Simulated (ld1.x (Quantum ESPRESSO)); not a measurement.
Logarithmic derivatives: At, TM semilocal

ld1.x (Quantum ESPRESSO) 7.5 input, shortened:

```
&input
   title='At', zed=85., rel=1, dft='PBE', iswitch=3,
   config='[Xe] 4f14 5d10 6s2 6p4 6d-2'
 /
 &inputp
   pseudotype=1, tm=.true., lloc=1,
   nlcc=.true., new_core_ps=.true., rcore=1.45
 /
3
6S  1  0   2.00   0.00  1.65  1.65  0.0
6D  3  2  -2.00  -0.10  1.90  1.90  0.0
6P  2  1   4.00   0.00  1.85  1.85  0.0
 &test
   configts(1)='6s2 6p4'
 /
```

The phase is arctan(r·u′/u) with u = r·R(r), unwrapped; energies in Ry, scanned from -4 to 5 Ry. A pole is an energy at which the radial function vanishes at the test radius. The pseudo phase is shifted by a multiple of π to meet the all-electron one at the reference energy, and phase errors are pseudo minus all-electron; the curves can meet again beyond the range given. Levels narrower than the energy grid can be missing from the lists of poles.

```csv
channel,radius (bohr),reference energy (Ry),"poles, all-electron","poles, pseudo",unbroken range about the reference energy with phases within 0.05 rad,phase error 1 Ry above the reference energy (rad)
s,2.04,-2.05,1.04,0.85,below 3.1,-0.003
p,2.04,-1.06,3.91,2.81,below 2.3,-0.020
d,2.04,-0.10,-3.20,0.23,-1.3 to 0.1,-2.970
```

Phases in the p channel:

| E (Ry) | all-electron | pseudo |
| --- | --- | --- |
| -4.00 | 1.233 | 1.222 |
| -3.52 | 1.191 | 1.181 |
| -3.04 | 1.134 | 1.125 |
| -2.56 | 1.052 | 1.043 |
| -2.08 | 0.922 | 0.915 |
| -1.60 | 0.698 | 0.694 |
| -1.12 | 0.289 | 0.289 |
| -0.64 | -0.314 | -0.320 |
| -0.16 | -0.812 | -0.830 |
| 0.32 | -1.094 | -1.120 |
| 0.80 | -1.252 | -1.283 |
| 1.28 | -1.351 | -1.387 |
| 1.76 | -1.417 | -1.459 |
| 2.24 | -1.466 | -1.515 |
| 2.72 | -1.503 | -1.563 |
| 3.20 | -1.534 | -1.607 |
| 3.68 | -1.560 | -1.653 |
| 4.16 | -1.582 | -1.706 |
| 4.64 | -1.603 | -1.779 |

The calculation behind this took 2.3 s (wall time) on one thread (processor not recorded).
